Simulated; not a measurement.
Mulliken charges of `C#C[SiH2][GeH3]` from r2SCAN/def2-TZVPP (PBE0-D4/def2-TZVP geometry).

| atom | x (Å) | y (Å) | z (Å) | charge (e) |
| --- | --- | --- | --- | --- |
| C1 | 2.704 | -0.334 | 0.314 | -0.118 |
| C2 | 1.663 | 0.160 | -0.043 | -0.307 |
| Si3 | 0.055 | 0.853 | -0.549 | 0.307 |
| Ge4 | -1.683 | -0.544 | 0.282 | 0.047 |
| H5 | 3.628 | -0.766 | 0.625 | 0.218 |
| H6 | -0.074 | 2.227 | 0.002 | -0.059 |
| H7 | 0.003 | 0.922 | -2.032 | -0.059 |
| H8 | -1.536 | -1.966 | -0.282 | -0.008 |
| H9 | -1.621 | -0.612 | 1.816 | -0.008 |
| H10 | -3.057 | 0.010 | -0.130 | -0.013 |

Question: By hand: the dipole of these point charges (1 e Å = 4.8032 D).

Answer: Σ q r = (-0.032, -0.106, 0.066) e Å, of length 0.129 e Å = 0.62 D.

Question: How does the dipole of the full density compare? (An estimate is asked.)

Answer: the program gave: (0.079, -0.042, 0.030) e Å, 0.45 D; the point charges give 1.38 times that, at 71° from its direction.

Point charges leave out the atoms' own dipoles, such as those of lone pairs, and Mulliken's split depends on the basis, so the two needn't agree.

Wall times of runs on this molecule (10 atoms): PBE0-D4/def2-TZVPP single point, 4.7 s; PBE0-D4/def2-TZVP relaxation, 28 s; PBE0-D4/def2-TZVP vibrational analysis, 2 min. They ran on 4 threads of Arm Neoverse N1 (where recorded). Some hosts were shared, so the times are rough. The program was a development build.
